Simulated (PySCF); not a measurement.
Structure elucidation problem

The spectra below were simulated for a compound C$_{5}$H$_{8}$O$_{2}$Si.

1H NMR (400 MHz, computed): δ 6.39 (d, 1H), 4.91 (m, 1H), 4.82 (s, 3H), 4.06 (t, 1H), 3.17 (m, 2H).

13C{1H} NMR (computed): δ 159.0 (C), 146.7 (CH), 108.7 (CH), 78.3 (CH), 26.6 (CH2).

How the numbers were obtained: GFN2-xTB geometry, σ from GIAO-PBE0/pcSseg-1, in PySCF 2.14.0 with density-fitted response routines (equivalent nuclei averaged, in vacuum, a single conformation, relativity neglected).

Referencing at the same level of theory: 1H (σref 31.72), 13C (σref 186.93) against TMS.

Question: Which of these isomers gave the spectra?
A. Cc1occc1[SiH2]O
B. CC#CCC(=O)O[SiH3]
C. [SiH3]OC1=CCC=CO1
D. CC#CC(=O)C[SiH2]O

Answer: C. 

1. The formula gives 3 degrees of unsaturation (1 ring in the answer).
2. 5 carbon signals for 5 carbons: no two carbons are equivalent.
3. Carbon types of the structure: 1 × C, 3 × CH, 1 × CH2, leaving 3 H on heteroatoms.
4. δC 159.0, 146.7: alkene carbon bearing oxygen; an sp2 carbon further deshielded by the attached heteroatom.
5. δC 108.7, 78.3: β carbon of an enol-ether or enamine type C=C; the O or N lone pair pushes π density onto this β carbon and shields it.
6. δC 26.6: allylic sp3 CH2; aliphatic region, no heteroatom directly attached.
7. δH 6.39: hydrogen on an alkene carbon bearing oxygen; attached to an sp2 carbon and in the plane of the double bond.
8. δH 4.91, 4.06: hydrogen on a β carbon of an enol-ether or enamine type C=C; lone-pair donation from O or N shields it, upfield of ordinary alkene protons.

The others: CC#CC(=O)C[SiH2]O would give 3 signals for carbon-bound and other non-exchanging H, not 5; CC#CCC(=O)O[SiH3] would give 3 signals for carbon-bound and other non-exchanging H, not 5; Cc1occc1[SiH2]O would give 4 signals for carbon-bound and other non-exchanging H, not 5.

Shifts are as computed. Against solution values, carbons near 30 ppm lie about +3 ppm off and those near 130 ppm about +5 ppm (rms about the fit 2.1 ppm; single classes can miss by 10 ppm). Of 1328 compounds with measured shifts, 309 miss one by over three times the rms of a fit or turn the order of signals round; such compounds aren't used in these exercises. Signals without a measured value on file couldn't be tested in this way; 1H shifts scatter by 0.2 ppm about their fit, and single ones miss by 0.5 ppm. No couplings were computed; multiplicities are counted from neighbouring protons, with m where these are inequivalent, close in shift, in a saturated or five-membered ring or joined by F or P, and br s for small geminal =CH2 splittings.

Time and hardware: 4 timed runs behind this (PBE0/pcSseg-1 NMR shielding; inputs of 16 atoms) took 30 to 75 s of wall time each, on one thread of various Arm Neoverse and Intel Xeon processors. The hosts were shared, so the times are rough.
